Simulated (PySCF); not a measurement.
C4H10N, SMILES [N](CC)CC, multiplicity 2.

Coordinates come from a TPSSh-D3(BJ)/def2-SVP optimisation. The isomer is the one that the SMILES or the coordinates give; other isomers of the formula were not compared. One conformer was computed; it need not be the lowest.

Computed with SMD-PBE0/6-31G* run with PySCF.

Solvation free energies are E(SMD) − E(gas) at the gas-phase geometry, for 1 M in both phases. In vacuum the dipole moment is 1.51 D.

Task: Rank water, diethylether, toluene by solvation free energy, most negative first.

Result: water (-5.8 kcal/mol), diethylether (-4.2 kcal/mol), toluene (-3.5 kcal/mol)
